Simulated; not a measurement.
`C[SiH](N)Br` + H–F → `C[SiH](F)Br` + NH₃  (ligand exchange at the Si–N bond)

Calculated with an electronic-structure code (gas phase, PBE0-D4/def2-TZVP geometries, no zero-point term in ΔE). CBS: MP2 limit from def2 TZ/QZ plus the TZ coupled-cluster correction, frozen cores. This one scheme is used for every species. Functionals use def2-TZVPP. For Br outer-core shells are correlated without core-valence functions, which leaves a few kJ/mol of doubt a bond. Scalar relativity is left out up to krypton. One conformer a species, not always the lowest.

CCSD(T)/CBS gives -77.9 kJ/mol.

(1) Another level gave -91.9 kJ/mol. Which?
A. PBE-D4/def2-TZVPP
B. HF/def2-TZVPP
C. CCSD/def2-TZVPP
D. CAM-B3LYP/def2-TZVPP

(2) What do rigid-rotor, harmonic-oscillator terms from PBE0-D4/def2-TZVP frequencies (298.15 K, 1 bar) make of the CCSD(T)/CBS value? (Estimate.)

Largest T1 diagnostic among the species: 0.009.

Answers

(1) B. HF/def2-TZVPP -91.9, CCSD/def2-TZVPP -80.6, PBE-D4 -75.6, CAM-B3LYP -87.7 kJ/mol.

(2) The calculation gave: ΔZPE = +4.0 kJ/mol, ΔH = -75.0 kJ/mol, ΔS = 6 J/(mol·K), ΔG = -76.7 kJ/mol.

Leaving LDA and LC-ωPBE aside and taking each functional with its dispersion term where it has one, the values, not all of them listed here, spread over 18.0 kJ/mol, from B97M-V to revPBE-D4. LDA lies +7.3 kJ/mol from PBE without D4. In def2-TZVPP, CCSD(T) changes the Hartree–Fock value by +13.1 kJ/mol (the triples alone add +1.8 kJ/mol) and MP2 changes it by +16.1 kJ/mol.

CCSD(T)/CBS has its own doubt, a few kJ/mol and more with outer-core shells, so smaller differences from it don't rank the levels.

Wall-clock times of runs on species here (2 to 10 atoms): revPBE-D4/def2-TZVPP single point (4 runs), 0.15 to 1.6 s each; PBE-D4/def2-TZVPP single point (4 runs), 0.2 to 2 s each; PBE0-D4/def2-TZVP relaxation (4 runs), 0.76 to 21 s each; PBE0-D4/def2-TZVP vibrational analysis (4 runs), 1.2 s to 1.8 min each. They ran on 2 to 4 threads of various AMD EPYC, Arm Neoverse and Intel Xeon processors (where recorded). Some hosts were shared, and the program was a development build.
